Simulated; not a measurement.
A set of 12 reactions (group exchange), with CCSD(T)/CBS values in kJ/mol:

```
                                                                                          reaction      ΔE
                                         `[F][In]([Cl])[SeH]` + CH₄ → `[CH3][In]([Cl])[SeH]` + H–F    60.2
                                       `O[Si](F)(Cl)CS` + `CNC(C)C` → `CN[Si](O)(F)Cl` + `CC(C)CS`   -91.0
                                                   `CC(N)[SiH2]N` + `CCF` → `N[SiH2]CF` + `CC(C)N`     9.8
                                        `O[PH][SbH2]` + `[SiH3][SeH]` → `OP[SiH2][SeH]` + `[SbH3]`    19.1
                                             `[OH][AlH][SiH3]` + `CBr` → `[OH][AlH][CH2]Br` + SiH₄    -5.0
                                         `C[CH]([AlH2])B(O)Cl` + `CC` → `CC[CH](C)[AlH2]` + `OBCl`    84.4
                                    `CCCCCCCCC` + `C[CH2][AlH2]` → `C[CH2][AlH][CH2]C` + `CCCCCCC`   -35.5
                                                   `B/C=C/CC` + `CC1=CS1` → `BC1=C(C)S1` + `C=CCC`   -39.9
`[SiH3][GeH]1[CH2][S]1` + `[CH3][AlH][S][SiH3]` → `[SiH3][CH2][AlH][S][SiH3]` + `[CH2]1[S][GeH2]1`    19.5
                                                     `O=CS[SiH2]O` + `CBS` → `CB[SiH2]O` + `O=CSS`   239.1
                                                 `NC(F)[TeH]` + `F[SiH3]` → `F[SiH2][TeH]` + `NCF`  -119.8
                         `[CH3][Al]([SiH3])[Br]` + `BrCCBr` → `[CH3][Al]([Br])[Br]` + `[SiH3]CCBr`  -202.6
```

Gas-phase electronic energies from the program, PBE0-D4/def2-TZVP geometries. CCSD(T)/CBS is the MP2 limit (def2-TZVPP, def2-QZVPP) plus CCSD(T) − MP2 in def2-TZVPP, frozen cores. This one scheme is used for every species. Functionals use def2-TZVPP. B3LYP here is the variant with VWN-RPA as its local correlation; programs differ in this. def2 core potentials past Kr. For Br, Ge, In, Sb, Se, Te outer-core shells are correlated without core-valence functions, which leaves a few kJ/mol of doubt a bond. Scalar relativity is left out up to krypton. One conformer a species, not always the lowest. Close contacts that the SMILES don't draw, and that count in the energies: Br···Al 2.72 Å in `[OH][AlH][CH2]Br`; Cl···Al 2.56 Å in `C[CH]([AlH2])B(O)Cl`.

Question: Give the mean, mean absolute and largest difference (level minus CCSD(T)/CBS, kJ/mol) for: PBE-D4, PBE0-D4, ωB97X-V, B2PLYP, PBE, PBE0, B3LYP, HF/def2-TZVPP, MP2/def2-TZVPP, CCSD/def2-TZVPP, CCSD(T)/def2-TZVPP, SCS-MP2/def2-QZVPP, MP2/CBS(def2), CCSD/CBS(def2). (Estimate.)

Answer: Computed: 
| level | mean | mean absolute | largest |
| --- | --- | --- | --- |
| PBE-D4 | 2.0 | 9.7 | -23.1 |
| PBE0-D4 | 1.1 | 5.9 | 10.1 |
| ωB97X-V | 1.4 | 3.9 | 12.2 |
| B2PLYP | 0.1 | 3.1 | 11.3 |
| PBE | 2.1 | 10.6 | -22.3 |
| PBE0 | 1.2 | 6.9 | 12.1 |
| B3LYP | 0.5 | 7.0 | 17.2 |
| HF/def2-TZVPP | -1.3 | 7.8 | 23.0 |
| MP2/def2-TZVPP | -0.6 | 4.2 | 14.7 |
| CCSD/def2-TZVPP | -0.2 | 2.2 | -5.4 |
| CCSD(T)/def2-TZVPP | 0.3 | 2.2 | -5.0 |
| SCS-MP2/def2-QZVPP | -0.3 | 2.9 | -5.8 |
| MP2/CBS(def2) | -0.9 | 4.6 | -12.1 |
| CCSD/CBS(def2) | -0.4 | 2.0 | 5.8 |

The largest T1 diagnostic in the set is 0.018, for `BC1=C(C)S1` (customary mark 0.02).

CCSD(T)/CBS is a level of theory with its own doubt, and the functionals carry their triple-zeta basis error, so these figures describe this set and don't rank the functionals.

Wall times of runs on species here (2 to 29 atoms): PBE-D4/def2-TZVPP single point (48 runs), 0.2 to 24 s each on 2 to 4 threads, plus one NVIDIA H100 GPU for 4 of the runs; PBE0-D4/def2-TZVPP single point (48 runs), 0.15 to 17 s each on 2 to 4 threads, plus one NVIDIA H100 GPU for 4 of the runs; CCSD(T)/def2-QZVPP single point (7 runs), 0.75 s to 4.8 min each on 2 threads; MP2/def2-QZVPP single point (41 runs), 4.3 to 59 s each on 2 to 4 threads, plus one NVIDIA H100 GPU for 5 of the runs; CCSD(T)/def2-TZVPP single point (48 runs), 0.25 s to 20 min each on 2 to 4 threads, plus one NVIDIA H100 GPU for 5 of the runs; PBE0-D4/def2-TZVP vibrational analysis (33 runs), 1.2 s to 5.4 min each on 2 to 4 threads. They ran on various AMD EPYC, Arm Neoverse and Intel Xeon processors (where recorded). Some hosts and some GPUs were shared with other jobs. The program was a development build.
